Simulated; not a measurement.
Correlation energies from several functionals, in hartree. Species: Mc [Rn] 5f14 6d10 7s2 7p3; Bi [Hg] 6p3. All-electron calculation, non-relativistic Kohn-Sham, LDA (Slater exchange, Perdew-Wang correlation), spin-polarised, spherical densities, point nucleus. Program: a radial shooting solver on a logarithmic mesh with Libxc functionals. Every spin shell is full or empty, so the densities are truly spherical. Functionals are evaluated on that one density, not self-consistently.

functional       Mc       Bi
PW92        -12.518  -8.6279
Wigner      -6.1793  -4.4171
PBE         -7.6173  -5.0904
LYP         -6.3915  -4.4773
TPSS        -7.6093  -5.0859
SCAN        -7.6722  -5.1244
B95         -9.5411  -6.3092
Tao-Mo      -7.4842  -4.9753

Of two timed runs behind this, the shorter took 0.28 s of wall time and the longer 0.34 s, on one thread (processor not recorded).
